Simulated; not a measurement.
Born–Oppenheimer molecular dynamics of CH₆BOSi (10 atoms, charge 1, multiplicity 1). It starts at the highest image of a converged band, a first-order saddle point between two minima.

Level of theory: RKS r2SCAN-D4/6-31G.

```yaml
ensemble: NVE (velocity Verlet)
time_step: 0.5 fs
steps_asked: 181
starting_velocities_drawn_for: 300 K
seed: 8111
```

Frames 0.5 fs apart, positions in Å, forces in eV/Å.

Velocities at 5.0 fs (Å/ps):

```
C -0.68 -2.37 3.81
O -0.11 -1.92 -3.73
B 0.76 -4.17 1.47
Si -0.29 1.92 -1.23
H -10.32 11.84 14.89
H 25.80 10.77 11.02
H 5.24 6.84 12.94
H -2.37 7.92 -6.06
H -0.67 5.82 -5.43
H -7.89 6.67 4.91
```

```xyz
10
Properties=species:S:1:pos:R:3:forces:R:3 time_fs=5.0 energy_less_start_eV=0.165 T=141
C -0.830 1.614 -0.924 0.85 -0.42 -0.04
O -0.502 0.376 -1.087 -0.97 1.67 0.24
B 0.381 -0.664 -0.568 0.35 0.60 -0.92
Si 0.199 -1.341 1.198 0.17 -0.48 0.79
H -1.658 2.115 -1.432 -0.14 -0.97 -0.36
H -0.230 2.293 -0.306 0.21 -0.49 0.29
H 1.284 -0.933 -1.303 -0.25 -0.09 0.09
H 1.187 -2.403 1.615 -0.34 0.36 -0.06
H -0.850 -0.788 2.104 0.00 -0.16 -0.02
H 1.079 -0.024 0.822 0.13 -0.02 -0.02
10
Properties=species:S:1:pos:R:3:forces:R:3 time_fs=5.5 energy_less_start_eV=0.176 T=131
C -0.830 1.613 -0.922 1.02 -0.13 0.13
O -0.502 0.375 -1.089 -0.99 1.67 0.26
B 0.381 -0.666 -0.568 0.29 0.67 -0.91
Si 0.199 -1.340 1.197 0.12 -0.44 0.80
H -1.663 2.120 -1.425 -0.03 -1.04 -0.30
H -0.217 2.298 -0.300 -0.05 -0.74 0.05
H 1.286 -0.930 -1.296 -0.20 -0.12 0.03
H 1.185 -2.399 1.612 -0.30 0.31 -0.03
H -0.850 -0.785 2.101 -0.01 -0.16 -0.01
H 1.076 -0.021 0.825 0.14 -0.02 -0.02
10
Properties=species:S:1:pos:R:3:forces:R:3 time_fs=6.0 energy_less_start_eV=0.188 T=119
C -0.830 1.612 -0.920 1.17 0.12 0.27
O -0.502 0.374 -1.091 -1.00 1.64 0.28
B 0.382 -0.668 -0.567 0.23 0.74 -0.90
Si 0.199 -1.339 1.197 0.07 -0.38 0.80
H -1.669 2.122 -1.419 0.06 -1.08 -0.24
H -0.204 2.301 -0.294 -0.27 -0.94 -0.16
H 1.288 -0.927 -1.290 -0.13 -0.14 -0.04
H 1.183 -2.394 1.609 -0.24 0.25 0.00
H -0.850 -0.783 2.099 -0.02 -0.17 0.00
H 1.072 -0.018 0.827 0.14 -0.03 -0.03
10
Properties=species:S:1:pos:R:3:forces:R:3 time_fs=6.5 energy_less_start_eV=0.198 T=109
C -0.830 1.611 -0.918 1.28 0.30 0.38
O -0.503 0.374 -1.092 -0.99 1.59 0.30
B 0.382 -0.670 -0.567 0.15 0.80 -0.88
Si 0.199 -1.338 1.196 0.00 -0.31 0.79
H -1.674 2.122 -1.413 0.15 -1.10 -0.19
H -0.192 2.301 -0.289 -0.46 -1.08 -0.32
H 1.290 -0.924 -1.283 -0.06 -0.17 -0.11
H 1.180 -2.388 1.605 -0.18 0.17 0.04
H -0.851 -0.781 2.096 -0.03 -0.17 0.01
H 1.069 -0.015 0.830 0.14 -0.04 -0.03
10
Properties=species:S:1:pos:R:3:forces:R:3 time_fs=7.0 energy_less_start_eV=0.205 T=103
C -0.829 1.609 -0.916 1.35 0.42 0.45
O -0.503 0.374 -1.094 -0.96 1.51 0.33
B 0.383 -0.672 -0.567 0.07 0.86 -0.85
Si 0.199 -1.337 1.196 -0.07 -0.23 0.77
H -1.679 2.119 -1.408 0.21 -1.08 -0.15
H -0.180 2.300 -0.284 -0.61 -1.16 -0.44
H 1.291 -0.922 -1.277 0.01 -0.19 -0.18
H 1.177 -2.382 1.602 -0.10 0.09 0.08
H -0.851 -0.779 2.093 -0.05 -0.18 0.02
H 1.066 -0.012 0.832 0.14 -0.04 -0.03
10
Properties=species:S:1:pos:R:3:forces:R:3 time_fs=7.5 energy_less_start_eV=0.205 T=103
C -0.829 1.608 -0.914 1.40 0.47 0.49
O -0.504 0.374 -1.096 -0.93 1.41 0.35
B 0.383 -0.673 -0.567 -0.01 0.92 -0.81
Si 0.198 -1.336 1.196 -0.14 -0.14 0.74
H -1.683 2.113 -1.403 0.26 -1.04 -0.11
H -0.171 2.295 -0.280 -0.71 -1.18 -0.51
H 1.293 -0.920 -1.271 0.08 -0.21 -0.25
H 1.173 -2.376 1.599 -0.02 0.00 0.12
H -0.852 -0.778 2.091 -0.06 -0.18 0.03
H 1.064 -0.009 0.834 0.14 -0.05 -0.03
10
Properties=species:S:1:pos:R:3:forces:R:3 time_fs=8.0 energy_less_start_eV=0.199 T=109
C -0.828 1.607 -0.911 1.40 0.46 0.49
O -0.505 0.374 -1.097 -0.88 1.28 0.36
B 0.384 -0.674 -0.568 -0.08 0.97 -0.79
Si 0.198 -1.335 1.195 -0.21 -0.05 0.70
H -1.687 2.105 -1.398 0.27 -0.98 -0.09
H -0.162 2.288 -0.278 -0.77 -1.13 -0.54
H 1.294 -0.918 -1.266 0.14 -0.23 -0.31
H 1.170 -2.369 1.597 0.07 -0.09 0.16
H -0.853 -0.777 2.088 -0.08 -0.17 0.05
H 1.062 -0.006 0.836 0.14 -0.06 -0.04
10
Properties=species:S:1:pos:R:3:forces:R:3 time_fs=8.5 energy_less_start_eV=0.186 T=122
C -0.826 1.607 -0.909 1.37 0.38 0.46
O -0.506 0.375 -1.099 -0.81 1.13 0.38
B 0.384 -0.675 -0.568 -0.14 1.01 -0.77
Si 0.198 -1.335 1.195 -0.28 0.04 0.66
H -1.690 2.095 -1.393 0.27 -0.88 -0.09
H -0.156 2.277 -0.276 -0.77 -1.03 -0.51
H 1.296 -0.918 -1.261 0.18 -0.24 -0.35
H 1.166 -2.363 1.595 0.15 -0.18 0.20
H -0.853 -0.777 2.085 -0.09 -0.17 0.06
H 1.060 -0.003 0.838 0.14 -0.06 -0.04
10
Properties=species:S:1:pos:R:3:forces:R:3 time_fs=9.0 energy_less_start_eV=0.168 T=139
C -0.825 1.606 -0.906 1.30 0.24 0.40
O -0.507 0.376 -1.101 -0.73 0.96 0.40
B 0.385 -0.676 -0.569 -0.19 1.04 -0.75
Si 0.198 -1.334 1.195 -0.35 0.13 0.61
H -1.693 2.082 -1.389 0.24 -0.76 -0.09
H -0.152 2.265 -0.276 -0.73 -0.87 -0.44
H 1.298 -0.917 -1.258 0.20 -0.24 -0.38
H 1.163 -2.357 1.593 0.23 -0.26 0.23
H -0.855 -0.777 2.083 -0.10 -0.17 0.07
H 1.058 0.000 0.840 0.13 -0.07 -0.04
10
Properties=species:S:1:pos:R:3:forces:R:3 time_fs=9.5 energy_less_start_eV=0.148 T=158
C -0.823 1.605 -0.904 1.19 0.05 0.29
O -0.508 0.376 -1.102 -0.65 0.77 0.41
B 0.385 -0.676 -0.570 -0.21 1.07 -0.75
Si 0.198 -1.333 1.195 -0.40 0.20 0.57
H -1.695 2.068 -1.385 0.19 -0.62 -0.10
H -0.149 2.250 -0.277 -0.63 -0.66 -0.32
H 1.301 -0.918 -1.255 0.20 -0.23 -0.40
H 1.161 -2.352 1.591 0.29 -0.33 0.26
H -0.856 -0.778 2.081 -0.12 -0.16 0.08
H 1.057 0.002 0.842 0.13 -0.08 -0.04
10
Properties=species:S:1:pos:R:3:forces:R:3 time_fs=10.0 energy_less_start_eV=0.129 T=176
C -0.821 1.604 -0.901 1.02 -0.18 0.14
O -0.510 0.377 -1.103 -0.55 0.56 0.42
B 0.386 -0.676 -0.571 -0.21 1.08 -0.77
Si 0.197 -1.332 1.195 -0.43 0.26 0.52
H -1.696 2.052 -1.381 0.13 -0.47 -0.11
H -0.148 2.234 -0.279 -0.47 -0.40 -0.15
H 1.305 -0.919 -1.253 0.18 -0.22 -0.39
H 1.159 -2.348 1.591 0.34 -0.39 0.28
H -0.858 -0.779 2.079 -0.13 -0.16 0.09
H 1.056 0.004 0.843 0.12 -0.08 -0.04
10
Properties=species:S:1:pos:R:3:forces:R:3 time_fs=10.5 energy_less_start_eV=0.116 T=189
C -0.819 1.603 -0.899 0.81 -0.45 -0.04
O -0.511 0.378 -1.105 -0.44 0.33 0.43
B 0.386 -0.676 -0.572 -0.19 1.07 -0.79
Si 0.197 -1.331 1.195 -0.45 0.31 0.49
H -1.697 2.035 -1.378 0.05 -0.30 -0.13
H -0.148 2.217 -0.281 -0.27 -0.09 0.06
H 1.308 -0.920 -1.252 0.14 -0.20 -0.37
H 1.158 -2.345 1.591 0.37 -0.42 0.30
H -0.860 -0.780 2.077 -0.14 -0.15 0.10
H 1.056 0.006 0.845 0.12 -0.09 -0.04
```

Of the whole run (90 fs, mean temperature of the second half 386 K): The conserved energy stayed within 0.13 meV per atom of its start (net change 0.087 meV per atom), so the integration is sound. A run of 0.09 ps of so small a system gives no equilibrium averages. The orbitals stay closed-shell, which can raise the energy where a bond breaks towards radicals; this wasn't checked here. Limits of this set-up: no polarisation functions, the dipole of an ion depends on the origin.

The run took 11 min on 1 thread of Arm Neoverse V2 (shared host), peak memory 0.12 GiB.
